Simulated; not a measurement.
Species: H₆Al₂O₂ (charge 0, multiplicity 1), formula H$_{6}$Al$_{2}$O$_{2}$.

Question: How many basis functions does frozen-core CCSD(T)/def2-TZVPP // CAM-B3LYP-D3(BJ)/def2-SVP use, how many core orbitals are frozen, and how many electrons are correlated?

Answer: 230 basis functions and 12 frozen orbitals, which leaves 24 correlated electrons. Core time is of the order of minutes.
